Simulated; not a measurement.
Ag III, configuration [Ar] 3d10 4s2 4p5.75 4d9 5p0.25 (fractional occupations, a model configuration). Calculated with a radial shooting solver on a logarithmic mesh with Libxc functionals: Dirac Kohn-Sham, PBE, spin-unpolarised, spherical densities, point nucleus; open shells fill j = l - 1/2 first.

Normalised radial functions P(r) = r R(r) (large component), r in bohr:

r          3d5/2    4p3/2
0.00165   0.0000   0.0014
0.002219  0.0000   0.0025
0.00296   0.0001   0.0044
0.003947  0.0002   0.0075
0.005265  0.0004   0.0128
0.007078  0.0009   0.0220
0.009441  0.0021   0.0367
0.01259   0.0047   0.0601
0.01679   0.0105   0.0959
0.02258   0.0232   0.1495
0.03012   0.0489   0.2194
0.04017   0.0998   0.3014
0.05357   0.1949   0.3763
0.07203   0.3653   0.4046
0.09607   0.6253   0.3281
0.1281    0.9772   0.1054
0.1709    1.3639  -0.2362
0.2298    1.6635  -0.5536
0.3064    1.7006  -0.5864
0.4087    1.4162  -0.1967
0.5451    0.9189   0.4740
0.7329    0.4288   1.0342
0.9775    0.1388   1.1137
1.304     0.0278   0.7885
1.739     0.0030   0.3825
2.338     0.0001   0.1186
3.118     0.0000   0.0229
4.159     0.0000   0.0023
5.547     0.0000   0.0001
7.458     0.0000   0.0000
9.947     0.0000   0.0000

3d5/2: eigenvalue -380.67 eV, 0 radial nodes, <r> = 0.347 bohr, 90 % of the charge inside 0.549 bohr. 4p3/2: eigenvalue -81.156 eV, 2 radial nodes at r = 0.141, 0.448 bohr, <r> = 1.00 bohr, 90 % of the charge inside 1.48 bohr.

Run time: the calculation behind this took 0.15 s (wall time) on one thread (processor not recorded).
